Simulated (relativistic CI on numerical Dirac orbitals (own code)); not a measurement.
# Slater and spin-orbit integrals, Bh LXXXIII

These numbers are calculated, not measured: Dirac-Coulomb-Breit CI, orbitals from a KLI potential per configuration, a model potential for QED, unscaled Slater integrals (own radial code, finite nucleus).

Slater integrals F^k, G^k are unscaled and averaged over j, outside the closed core [Ne]; ζ comes from projecting the Hamiltonian with its Breit term on Σ l·s of the shell.

- 3s²3p⁶3d⁷: F^2(3d,3d) = 935360, F^4(3d,3d) = 603710, ζ(3d) = 1.2718e+06 cm⁻¹; <r>(3d) = 0.1089, <r^2>(3d) = 0.01375 (bohr units).
- 3s²3p⁵3d⁸: ζ(3p) = 1.1522e+07, F^2(3d,3d) = 934720, F^4(3d,3d) = 603270, F^2(3p,3d) = 821530, G^1(3p,3d) = 881030, G^3(3p,3d) = 582960, ζ(3d) = 1.2663e+06 cm⁻¹; <r>(3p) = 0.1175, <r^2>(3p) = 0.01622, <r>(3d) = 0.1089, <r^2>(3d) = 0.01376 (bohr units).
- 3s²3p⁴3d⁹: F^2(3p,3p) = 802390, ζ(3p) = 1.1523e+07, F^2(3p,3d) = 821250, G^1(3p,3d) = 881100, G^3(3p,3d) = 582890, ζ(3d) = 1.2607e+06 cm⁻¹; <r>(3p) = 0.1175, <r^2>(3p) = 0.01623, <r>(3d) = 0.109, <r^2>(3d) = 0.01378 (bohr units).

Q: Give the Racah parameters of the d shell in 3s²3p⁶3d⁷.

A: B = F²/49 − 5F⁴/441 = 12244 cm⁻¹ and C = 35F⁴/441 = 47914 cm⁻¹.

Averages of the first 10 configurations, taken without configuration mixing, which lowers the lowest level and can move excited configurations by several eV; other configurations of the list can lie among them:

```json
{"Configuration": "3s²3p⁶3d⁷", "Parity": "even", "States": "120", "Average energy above the lowest level (eV)": "493.0"}
{"Configuration": "3s²3p⁵3d⁸", "Parity": "odd", "States": "270", "Average energy above the lowest level (eV)": "2033.8"}
{"Configuration": "3s²3p⁴3d⁹", "Parity": "even", "States": "150", "Average energy above the lowest level (eV)": "3587.9"}
{"Configuration": "3s3p⁶3d⁸", "Parity": "even", "States": "90", "Average energy above the lowest level (eV)": "3897.1"}
{"Configuration": "3p⁶3d⁹", "Parity": "even", "States": "10", "Average energy above the lowest level (eV)": "7319.6"}
{"Configuration": "3s3p⁵3d⁹", "Parity": "odd", "States": "120", "Average energy above the lowest level (eV)": "5435.0"}
{"Configuration": "3s²3p⁶3d⁶4s", "Parity": "even", "States": "420", "Average energy above the lowest level (eV)": "4542.7"}
{"Configuration": "3s²3p⁶3d⁶4p", "Parity": "odd", "States": "1260", "Average energy above the lowest level (eV)": "5254.5"}
{"Configuration": "3s²3p⁴3d⁸4s", "Parity": "even", "States": "1350", "Average energy above the lowest level (eV)": "7610.8"}
{"Configuration": "3s²3p⁶3d⁶4d", "Parity": "even", "States": "2100", "Average energy above the lowest level (eV)": "5851.4"}
```

The calculation behind this needed 2.3 s on one thread (processor not recorded).
